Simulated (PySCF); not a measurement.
## Substituent effects on chemical shifts

Parent skeleton `[SiH3:1][CH2:2][SiH:3]1[CH2:4][CH2:5][NH:6]1`; one hydrogen on atom 3 is replaced by X. Hydrogens on one atom are averaged.

- GFN2-xTB structure
- PBE0/pcSseg-1 with gauge-including orbitals
- program: PySCF
- gas phase, no relativistic terms, averaged over atoms made equivalent by symmetry, fast rotation or ring inversion, single conformer

References, each an isolated molecule treated in the same way: TMS for 29Si, 13C, 1H; NH3 for 15N.

Q: Give δ (ppm) for X = CH2F, COCH3, propynyl, CF3, OC2H5, CHO, N=CH2.

A: 
| X | SMILES | Si1 | C2 | Si3 | C4 | C5 | N6 | H(Si1) | H(C2) | H(C4) |
| --- | --- | --- | --- | --- | --- | --- | --- | --- | --- | --- |
| CH2F | FC[Si@]1(C[SiH3])CCN1 | -79.4 | -3.6 | 23.1 | 19.6 | 46.1 | 42.6 | 3.99 | 0.17 | 1.60 |
| COCH3 | CC(=O)[Si@]1(C[SiH3])CCN1 | -77.4 | -4.9 | -2.2 | 17.2 | 47.5 | 49.6 | 3.95 | 0.07 | 1.68 |
| propynyl | CC#C[Si@@]1(C[SiH3])CCN1 | -77.6 | -0.3 | -11.0 | 18.1 | 46.3 | 50.2 | 4.01 | 0.05 | 1.62 |
| CF3 | FC(F)(F)[Si@@]1(C[SiH3])CCN1 | -79.1 | -4.2 | 8.5 | 17.5 | 46.4 | 49.2 | 3.97 | 0.28 | 1.77 |
| OC2H5 | CCO[Si@]1(C[SiH3])CCN1 | -77.4 | -5.5 | -6.2 | 22.8 | 40.9 | 61.6 | 3.99 | -0.03 | 1.43 |
| CHO | O=C[Si@@]1(C[SiH3])CCN1 | -79.6 | -6.8 | -5.6 | 16.8 | 48.3 | 41.7 | 4.01 | -0.08 | 1.75 |
| N=CH2 | C=N[Si@@]1(C[SiH3])CCN1 | -78.8 | -8.0 | -2.4 | 20.0 | 45.2 | 51.4 | 3.91 | 0.00 | 1.62 |

Q: Which position responds most, and to which substituents?

A: Si3: from -11.0 ppm with propynyl to 23.1 ppm with CH2F.

Experimental scales use liquid or dissolved standards, which lie at an offset from isolated NH3 (liquid NH3: subtract about 20 ppm).

Time and hardware: 7 timed runs behind this (PBE0/pcSseg-1 NMR shielding; inputs of 19 to 24 atoms) took 66 s to 1.8 min of wall time each (median 98 s), on one thread of Arm Neoverse N1. The hosts were shared with other jobs, which can slow a run.
